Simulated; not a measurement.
Reactions of C2H7AlO2, SMILES `C[CH2][Al]([OH])[OH]`.

Computed with an electronic-structure code on PBE0-D4/def2-TZVP structures; ΔE is electronic, products minus reactants. CCSD(T)/CBS is the MP2 limit (def2-TZVPP, def2-QZVPP) plus CCSD(T) − MP2 in def2-TZVPP, frozen cores. This one scheme is used for every species. Functionals use def2-TZVPP. B3LYP here is the variant with VWN-RPA as its local correlation; programs differ in this. Elements past krypton have def2 core potentials. For Sn outer-core shells are correlated without core-valence functions, which leaves a few kJ/mol of doubt a bond. Each species was taken in one conformer, which may not be the lowest.

| reaction | PBE-D4 (kcal/mol) | CCSD/CBS(def2) (kcal/mol) | B3LYP-D4 (kcal/mol) | PBE0-D4 (kcal/mol) |
| --- | --- | --- | --- | --- |
| `C[CH2][Al]([OH])[OH]` + H₂S → `[OH][Al]([OH])[SH]` + `CC` | -27.9 | -29.1 | -28.5 | -28.9 |
| `C[CH2][Al]([OH])[OH]` + `C=C=CO` → `C=C=COC` + `[CH3][Al]([OH])[OH]` | 4.6 | 5.1 | 3.7 | 5.0 |
| `C[CH2][Al]([OH])[OH]` + H₂ → `[OH][AlH][OH]` + `CC` | -6.5 | -8.5 | -7.9 | -7.5 |
| `C[CH2][Al]([OH])[OH]` + `[SiH3][O][Sn][Cl]` → `C[CH2][Al]([OH])[Cl]` + `[OH][Sn][O][SiH3]` | 7.1 | 7.9 | 8.7 | 7.7 |
| `C[CH2][Al]([OH])[OH]` + `CCCCCCC` → `CCCCCCCC` + `[CH3][Al]([OH])[OH]` | -3.6 | -4.1 | -3.7 | -3.8 |

Give the CCSD(T)/CBS values in the same order. (Estimate.)

The program gave: -28.9, 4.9, -7.3, 7.4, -4.2 kcal/mol.

Largest T1 diagnostic: 0.016, for `[OH][Sn][O][SiH3]`.

Wall-clock times of runs on species here (2 to 26 atoms): PBE0-D4/def2-TZVPP single point (14 runs), 0.05 to 6.5 s each on 2 to 6 threads, plus one NVIDIA H100 GPU for 2 of the runs; PBE0-D4/def2-TZVP vibrational analysis (10 runs), 0.15 s to 2.8 min each on 2 to 4 threads. They ran on various AMD EPYC, Arm Neoverse and Intel Xeon processors (where recorded). Some hosts and some GPUs were shared, and the program was a development build.
